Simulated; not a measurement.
Dispersion coefficients C6 (hartree bohr^6) between ground-configuration atoms and ions, from the Casimir-Polder integral (3/pi) of alpha_A(iw) alpha_B(iw). Calculated with a radial shooting solver on a logarithmic mesh with Libxc functionals: scalar-relativistic Kohn-Sham, LB94 model potential, spin-unpolarised, spherical densities, finite nucleus; Fermi nuclear charge, rms radius of each element as measured or else 0.836 A^(1/3) + 0.57 fm. Response by self-consistent Sternheimer equations with the Hartree and adiabatic LDA kernel, the relativistic mass of each level held fixed and spin-orbit coupling left out. For heavy and open-shell atoms this level of theory can miss by tens of per cent.

C6       Tc     He    Nd+   Ge2+     Ag   Gd3+    Mn+     Os    Sr
Tc    600.0
He    25.22  1.468
Nd+   561.0  22.91  531.5
Ge2+  131.7  6.680  120.4  32.40
Ag    366.5  16.86  340.3  84.60  229.1
Gd3+  109.6  6.743  100.0  30.05  74.76  31.82
Mn+   250.8  11.07  233.5  56.64  155.2  48.71  105.6
Os    511.5  23.31  473.0  117.9  318.9  102.7  216.3  445.2
Sr     1046  37.33   1007  207.9  614.9  158.8  427.6  854.4  1992

Static polarisabilities (bohr^3): Tc ([Kr] 4d5 5s2) 57.37, He ([He]) 1.390, Nd+ ([Xe] 4f4 6s1) 62.34, Ge2+ ([Ar] 3d10 4s2) 8.855, Ag ([Kr] 4d10 5s1) 31.28, Gd3+ ([Xe] 4f7) 5.703, Mn+ ([Ar] 3d5 4s1) 22.20, Os ([Xe] 4f14 5d6 6s2) 41.92, Sr ([Kr] 5s2) 142.4. The combination rule 2 Ca Cb / ((alpha_b/alpha_a) Ca + (alpha_a/alpha_b) Cb) gives 845.2 for Os-Sr, against 854.4 from the integral.

Time and hardware: 9 timed runs behind this took 0.08 to 0.99 s of wall time each (median 0.66 s), on one thread (processor not recorded).
